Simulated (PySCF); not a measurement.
**Removing the step error of a finite difference**

System: C₂H₁₁NSi₂ (SMILES C[SiH](C)[SiH2]N), singlet, geometry from GFN2-xTB. Level: PBE/6-31G, polarisability in PySCF. Sums are taken with unrounded values, so a last digit can differ.

Second differences of the energy in a field along z gave a polarisability along z of 70.148 bohr³ at step 0.005 and 70.941 bohr³ at step 0.05 (atomic units).

Question: Extrapolate to zero step.

Answer: The leading error of a symmetric difference goes as h², so A(h) = A0 + c h². Then c = (70.941 - (70.148))/(0.05² - 0.005²) = 320 (atomic units) and A0 = 70.148 - c × 0.005² = 70.140 bohr³. The analytic value from the same program and level is 70.141 bohr³: the smaller step missed it by 0.008, the extrapolation by 0.000.
